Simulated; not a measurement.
cis-[FeBr2(NCMe)4]+ (C₈H₁₂Br₂FeN₄⁺). The state is a quartet with charge 1. Geometry PBE-D4/def2-SVP; atoms count from 1.

```xyz
27

Fe    0.587    0.712   -0.369
Br    1.438    2.886    0.012
N    -0.319   -1.306   -0.544
C    -0.670   -2.378   -0.840
C    -1.085   -3.709   -1.240
H    -0.591   -3.984   -2.194
H    -2.184   -3.743   -1.384
H    -0.804   -4.450   -0.465
Br    1.667    0.325   -2.415
N    -0.397    0.842    1.316
C    -0.956    0.987    2.330
C    -1.631    1.210    3.592
H    -1.397    2.230    3.960
H    -1.294    0.472    4.348
H    -2.729    1.119    3.466
N    -1.042    1.358   -1.451
C    -1.777    1.889   -2.186
C    -2.661    2.571   -3.110
H    -2.411    2.283   -4.152
H    -2.536    3.667   -3.005
H    -3.719    2.309   -2.906
N     2.164   -0.245    0.546
C     3.209   -0.608    0.917
C     4.524   -1.030    1.359
H     5.081   -0.157    1.756
H     5.090   -1.453    0.504
H     4.443   -1.796    2.155
```

Single mean-field runs in def2-TZVP are fitted with def2-universal-jkfit. The charge 1 quartet is spin-contaminated (final ⟨S²⟩ up to 3.96, 3.75 for a pure state). The name describes the sextet; other states may take another shape. At PBE0-D4/def2-TZVP a sextet of charge 1 lies 0.78 eV below the quartet, each at its own geometry.

Question: Estimate the Mulliken populations from the PBE0/def2-TZVP orbitals of the program.

Answer: 
```tsv
atom	charge (e)	spin (α − β)	d electrons
Fe1	0.06	3.12	6.37
Br2	-0.29	0.12	–
N3	0.00	0.01	–
C4	-0.07	0.01	–
C5	-0.26	0.00	–
H6	0.20	0.00	–
H7	0.19	0.00	–
H8	0.19	0.00	–
Br9	-0.21	-0.26	–
N10	0.13	-0.02	–
C11	-0.05	0.00	–
C12	-0.26	0.00	–
H13	0.20	0.00	–
H14	0.19	0.00	–
H15	0.19	0.00	–
N16	0.09	0.01	–
C17	-0.01	0.01	–
C18	-0.27	0.00	–
H19	0.20	0.00	–
H20	0.20	0.00	–
H21	0.19	0.00	–
N22	0.09	0.01	–
C23	-0.01	0.01	–
C24	-0.27	0.00	–
H25	0.20	0.00	–
H26	0.20	0.00	–
H27	0.19	0.00	–
```
Mulliken values depend strongly on the basis.

Question: Where does the spin sit?

Answer: Summed by element: Fe 3.12, Br -0.14, N 0.00, C 0.02, H 0.00, of 3 unpaired in all. Largest on single atoms: Fe1 3.12, Br9 -0.26, Br2 0.12.

Question: And the Mayer bond orders between heavy atoms (over 0.3)?

Answer: Fe1–Br2 1.10 (2.37 Å); Fe1–N3 0.37 (2.22 Å); Fe1–Br9 0.99 (2.35 Å); Fe1–N10 0.58 (1.96 Å); Fe1–N16 0.51 (2.06 Å); Fe1–N22 0.51 (2.06 Å); N3–C4 2.78 (1.17 Å); C4–C5 0.98 (1.45 Å); N10–C11 2.70 (1.17 Å); C11–C12 0.98 (1.45 Å); N16–C17 2.69 (1.17 Å); C17–C18 0.97 (1.45 Å); N22–C23 2.69 (1.17 Å); C23–C24 0.97 (1.45 Å).
